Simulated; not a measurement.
Series: M@Si12 hexagonal prisms. All species are isolated molecules in the gas phase. Each species was relaxed from one start; no search for lower structures was made at this level. Multiplicities of some members were assumed. In the def2 sets, heavy atoms carry core potentials.

Computed with r2SCAN-D4/def2-TZVP // r2SCAN-D4/def2-SVP.

| species | mean distance from the central atom to its bonded neighbours (Å) | coordination number | charge on the central atom (Mulliken) (e) |
|---|---|---|---|
| M = W | 2.667 | 12 | 0.80 |
| M = Ru (Ru@Si12) | 2.627 | 12 | 0.05 |
| M = Os (Os@Si12) | 2.640 | 12 | 1.39 |
| M = V (V@Si12) | 2.638 | 12 | 0.61 |
| M = Nb (Nb@Si12) | 2.692 | 12 | 0.03 |
| M = Ta | 2.698 | 12 | 0.77 |
